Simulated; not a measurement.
Input (HF/def2-QZVPPD):
A basis named .json is the Basis Set Exchange file of that set.

Input:
```yaml
crystal:
  periodic: [false, false, false]
  atoms:
    - {symbol: Hf, position_ang: [0.00000000, 0.00000000, 0.00000000]}
    - {symbol: I, position_ang: [0.00000000, 0.00000000, 2.69674236]}
    - {symbol: I, position_ang: [-0.00000000, -0.00000000, -2.69674236]}
basis:
  gaussian:
    orbitals: def2-QZVPPD.json
hamiltonian:
  xc: hf
```

End of the output:

```
integrals: 0.25 GiB planned
1689 factors; their error is unknown
mean field: 1.45 GiB planned
mean field evaluation 1: about -17436.8738 eV, gradient 2.1e1 eV
mean field evaluation 2: about -17438.0401 eV, gradient 2.1e1 eV
mean field evaluation 4: about -17439.2414 eV, gradient 1.8e0 eV
mean field evaluation 8: about -17439.2880 eV, gradient 4.0e-2 eV
mean field -17439.53548905 eV, -640.8911082809 hartree, gradient 1.7e-5 eV, S^2 0.000000; 0 other end points of the search recorded, 0 dependent functions left out
reference -17439.53548905 eV, -640.8911082809 hartree; 31, 31 occupied and 235, 235 virtual orbitals, 1689 factors
Total energy: -17439.53548905 eV, -640.8911082809 hartree
```
